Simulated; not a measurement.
Ag, doublet (a state made from the parent by changing its charge; the spin is typed, not shown lowest) (core potentials on Ag); PBE0/def2-TZVP.

Input for the program:
Input:
```yaml
crystal:
  periodic: [false, false, false]
  atoms:
    - {symbol: Ag, position_ang: [0.00000000, 0.00000000, 0.00000000]}
basis:
  gaussian:
    orbitals: def2-TZVP
hamiltonian:
  xc: pbe0
magnetization: {spin_polarized: false, initial_magnetization: 1}
```

Q: What does the program print? Leave out banner, timings and long lists.

A: 
```
Functional definition: PBE0
266 factors; integrals over basis functions are off by at most 2.7e-4 eV
mean field evaluation 1: about -3997.7141 eV, gradient 3.1e1 eV
mean field evaluation 2: about -3997.7142 eV, gradient 3.1e1 eV
mean field evaluation 4: about -3999.1472 eV, gradient 1.2e0 eV
mean field evaluation 8: about -3999.1511 eV, gradient 1.3e-4 eV
mean field -3999.15106912 eV, -146.9660910681 hartree, gradient 1.4e-5 eV, S^2 0.750000; 0 other end points of the search recorded, 0 dependent functions left out
reference -3999.15109587 eV, -146.9660920511 hartree; 10, 9 occupied and 30, 31 virtual orbitals, 266 factors
Total energy: -3999.15109587 eV, -146.9660920511 hartree
```
